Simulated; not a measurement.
All-electron atom: Ac III in [Rn] 7s1. All-electron calculation, scalar-relativistic Kohn-Sham, exchange-only LDA, spin-polarised, spherical densities, finite nucleus; open shells are filled with parallel spins first (spin-orbit coupling, left out, can overturn this in heavy ions); Fermi nuclear charge, rms radius 5.6697 fm. Program: a radial shooting solver on a logarithmic mesh with Libxc functionals.

X-ray form factor f0, the Fourier transform of the density (f0(0) = 87):

sin(theta)/lambda (1/angstrom),f0 (electrons)
0.05,85.793
0.1,82.687
0.15,78.658
0.2,74.401
0.25,70.248
0.3,66.350
0.4,59.475
0.5,53.628
0.6,48.527
0.8,40.171
1,33.842
1.25,27.725
1.5,22.934
2,16.786

Time and hardware: the calculation behind this needed 6 s on one thread (processor not recorded).
